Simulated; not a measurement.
Values are calculated unless marked as measured or tabulated.
Sm XX, 43 electrons, occupied as [Ar] 3d10 4s2 4p5 4d7 5d1 (not the ground configuration). Code: a radial shooting solver on a logarithmic mesh with Libxc functionals. Model: Dirac Kohn-Sham, AM05, spin-unpolarised, spherical densities, point nucleus; open shells fill j = l - 1/2 first.

Unscreened Slater integrals over Kohn-Sham orbitals (hartree). Large and small components are both included. Empty in this configuration: 5s1/2.

integral,value
"F0(5d3/2,5d3/2)",0.77165
"F2(5d3/2,5d3/2)",0.40517
"F0(5d3/2,4d5/2)",0.94630
"F2(5d3/2,4d5/2)",0.31639
"G2(5d3/2,4d5/2)",0.098528
"G4(5d3/2,4d5/2)",0.085667
"F0(5d3/2,4d3/2)",0.94853
"F2(5d3/2,4d3/2)",0.31432
"G0(5d3/2,4d3/2)",0.078738
"G2(5d3/2,4d3/2)",0.099144
"F0(5d3/2,4p3/2)",0.95047
"F2(5d3/2,4p3/2)",0.30841
"G1(5d3/2,4p3/2)",0.079380
"G3(5d3/2,4p3/2)",0.079406
"F0(5d3/2,5s1/2)",0.81299
"G2(5d3/2,5s1/2)",0.40146
"F0(4d5/2,4d5/2)",1.5057
"F2(4d5/2,4d5/2)",0.77217
"F4(4d5/2,4d5/2)",0.52333
"F0(4d5/2,4d3/2)",1.5141
"F2(4d5/2,4d3/2)",0.77584
"G2(4d5/2,4d3/2)",0.77408
"G4(4d5/2,4d3/2)",0.52465
"F0(4d5/2,4p3/2)",1.5247
"F2(4d5/2,4p3/2)",0.78769
"G1(4d5/2,4p3/2)",0.99042
"G3(4d5/2,4p3/2)",0.62954
"F0(4d5/2,5s1/2)",1.0311
"G2(4d5/2,5s1/2)",0.12172
"F0(4d3/2,4d3/2)",1.5228
"F2(4d3/2,4d3/2)",0.77987
"F0(4d3/2,4p3/2)",1.5334
"F2(4d3/2,4p3/2)",0.79158
"G1(4d3/2,4p3/2)",0.99135
"G3(4d3/2,4p3/2)",0.63096
"F0(4d3/2,5s1/2)",1.0335
"G2(4d3/2,5s1/2)",0.11932
"F0(4p3/2,4p3/2)",1.5472
"F2(4p3/2,4p3/2)",0.81229
"F0(4p3/2,5s1/2)",1.0369
"G1(4p3/2,5s1/2)",0.10232
"F0(5s1/2,5s1/2)",0.86618

Cost: the calculation behind this took 0.14 s (wall time) on one thread (processor not recorded).
